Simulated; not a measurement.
Reactions of `N=[CH][AlH2]`.

Program: an electronic-structure code. Geometries: PBE0-D4/def2-TZVP. ΔE: electronic, gas phase. CCSD(T)/CBS is the MP2 limit (def2-TZVPP, def2-QZVPP) plus CCSD(T) − MP2 in def2-TZVPP, frozen cores. This one scheme is used for every species, atoms too. DFT in def2-TZVPP. Open shells (•) are unrestricted, without spin–orbit coupling. Spin–orbit coupling would lower the free atoms: a little for Al, C. For Ga, Ge outer-core shells are correlated without core-valence functions, so the limit isn't a true one: a few kJ/mol of doubt a bond, and 10 to 20 or more in all where bonds break to atoms. Scalar relativity is left out up to krypton. Each species was taken in one conformer, which may not be the lowest.

```tsv
reaction	CCSD(T)/CBS(def2) (eV)
`N=[CH][AlH2]` + `CCB(N)S` → `[CH3][AlH][CH]=N` + `CB(N)S`	?
`N=[CH][AlH2]` → Al• + C• + 4 H• + N•	23.28
`N=[CH][AlH2]` + `CCl` → `N=CCCl` + `[AlH3]`	0.08
`N=[CH][AlH2]` + `N[SiH2]OCO` → `N=[CH][AlH][NH2]` + `OCO[SiH3]`	?
`N=[CH][AlH2]` + `F[SiH](F)[GeH3]` → `F[SiH]([AlH2])[GeH3]` + `N=CF`	1.79
`N=[CH][AlH2]` + `[OH][GaH][CH2][SiH3]` → `[OH][GaH][CH2][AlH2]` + `N=C[SiH3]`	-0.12
`N=[CH][AlH2]` + `CC(C)N` → `CC(C)[NH][AlH2]` + `C=N`	-1.16
`N=[CH][AlH2]` → `C=[N][AlH2]`	-0.95
`N=[CH][AlH2]` + `S[SiH]1C[SiH2]1` → `[AlH2][C@H]1[SiH2][Si@@H]1S` + `C=N`	-0.61
`N=[CH][AlH2]` + `C[SiH](O)O` → `N=[CH][AlH][OH]` + `C[SiH2]O`	?
```

(1) Fill in the missing values. (Best estimate.)

Largest T1 diagnostic: 0.018, for Al•.

## Answers

(1) The calculation gave: `N=[CH][AlH2]` + `CCB(N)S` → `[CH3][AlH][CH]=N` + `CB(N)S`: -0.56 eV; `N=[CH][AlH2]` + `N[SiH2]OCO` → `N=[CH][AlH][NH2]` + `OCO[SiH3]`: -0.32 eV; `N=[CH][AlH2]` + `C[SiH](O)O` → `N=[CH][AlH][OH]` + `C[SiH2]O`: -0.30 eV.

Wall-clock times of runs on species here (4 to 15 atoms): PBE0-D4/def2-TZVPP single point (25 runs), 0.35 to 5.5 s each; PBE0-D4/def2-TZVP vibrational analysis (21 runs), 6 s to 4.3 min each. They ran on 2 to 4 threads of various AMD EPYC, Arm Neoverse and Intel Xeon processors (where recorded). Some hosts were shared with other jobs. The program was a development build.
